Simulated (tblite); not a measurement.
C₇H₁₂N₂Si.
Geometry (GFN2-xTB, Å), atoms numbered from 1 in this order:
```
atom  x, y, z in Å
C1     4.137    0.295    0.233
N2     2.887   -0.404    0.404
Si3    1.366    0.357    0.162
C4     0.077   -1.014    0.468
C5    -1.260   -0.482    0.120
C6    -1.746   -0.540   -1.187
C7    -2.982    0.006   -1.469
C8    -3.702    0.601   -0.442
C9    -3.135    0.613    0.820
N10   -1.953    0.092    1.098
H11    4.034    0.995   -0.592
H12    4.936   -0.411   -0.003
H13    4.428    0.861    1.125
H14    2.960   -1.126    1.105
H15    1.356    0.794   -1.240
H16    1.055    1.510    1.021
H17    0.085   -1.301    1.517
H18    0.310   -1.887   -0.138
H19   -1.155   -1.009   -1.959
H20   -3.384   -0.028   -2.472
H21   -4.673    1.037   -0.619
H22   -3.651    1.062    1.660
```

All values are computed: GFN2-xTB (tblite) harmonic vibrations without scaling, gas phase. The method is semi-empirical: single wavenumbers can be off by several per cent or more. Modes of hydrogen on silicon can be 10 to 20 % off. One conformer, not necessarily the lowest.

Harmonic wavenumbers (cm⁻¹): 31.8, 39.6, 62.9, 94.2, 136.4, 160.1, 203.3, 298.2, 331.5, 371.1, 462.5, 490.6, 494.9, 549.0, 581.9, 602.5, 697.6, 727.1, 744.4, 780.2, 796.0, 813.1, 826.5, 854.4, 884.0, 913.7, 932.4, 1007.4, 1064.0, 1072.2, 1096.7, 1109.6, 1133.7, 1161.3, 1166.0, 1187.0, 1253.9, 1267.8, 1292.3, 1359.7, 1415.0, 1422.6, 1440.7, 1463.8, 1492.8, 1503.3, 1564.4, 1590.4, 2185.2, 2224.8, 2914.8, 2976.7, 3003.6, 3015.5, 3038.7, 3046.2, 3063.8, 3082.4, 3093.0, 3439.3.

A = 3670, B = 488.3, C = 468.1 MHz; mass 152.077 u (most abundant isotopes); point group C1, symmetry number 1.

Problem. What is the zero-point energy?

Solution. ½Σν̃ = 38014 cm⁻¹ = 108.69 kcal/mol.

Problem. What is S at 298.15 K and 1 bar for an ideal gas of classical rigid rotors and harmonic oscillators?

Solution. Translation 40.99, rotation 30.33, vibration 36.77: S = 108.1 cal/(mol K).

Problem. And Cp and H(298.15 K) − H(0)?

Solution. Cp = 44.10 cal/(mol K), of which vibrations give 36.15 (their classical limit is 60 R = 119.2); H(298.15 K) − H(0) = 7.80 kcal/mol without the zero-point energy, 5.43 from vibrations.

Problem. Which modes carry the vibrational entropy at 298.15 K?

Solution. 31.8 cm⁻¹: 5.71; 39.6 cm⁻¹: 5.28; 62.9 cm⁻¹: 4.36; 94.2 cm⁻¹: 3.57; 136.4 cm⁻¹: 2.85; 160.1 cm⁻¹: 2.55 cal/(mol K); the other 54 give 12.44 together.

Problem. How do the functions run with temperature in this model?

Solution. 
```csv
T (K),S (cal/(mol K)),Cp (cal/(mol K)),H − H(0) (kcal/mol),G − H(0) (kcal/mol),ln q(vib)
100,75.6,20.8,1.49,-6.06,3.00
200,93.2,31.6,4.09,-14.54,6.29
300,108.4,44.3,7.89,-24.62,9.39
500,136.6,66.8,19.12,-49.17,15.52
800,173.0,87.8,42.62,-95.78,24.41
1000,193.6,96.7,61.12,-132.49,29.94
```

q(vib) and H(0) count from the zero-point level.

Problem. What must be added to the electronic energy to get the Gibbs energy at 298.15 K and 1 bar?

Solution. ZPE + [H(298.15 K) − H(0)] − T·S = 108.69 + 7.80 − 32.23 = 84.26 kcal/mol.

Problem. Blend soft modes into free rotors: weight 1/[1 + (100 cm⁻¹/ν̃)⁴] for the oscillator and the rest for a rotor with moment μB/(μ + B), μ = h/(8π²ν), B = 10⁻⁴⁴ kg m². What vibrational entropy results?

Solution. 32.26 cal/(mol K) in place of 36.77, which changes −T·S at 298.15 K by +1.35 kcal/mol.

Hindered rotation and anharmonicity are outside this model. Other conformers, if any are populated, would add a mixing term that is left out. The structure is chiral; the term R ln 2 for an equal mix with its mirror image is left out.

Time: 1.8 s. Hardware: one thread, Arm Neoverse N1 (aarch64), shared host with 64 logical CPUs at a one-minute load of 60. This covers the Hessian and the dipole derivatives.
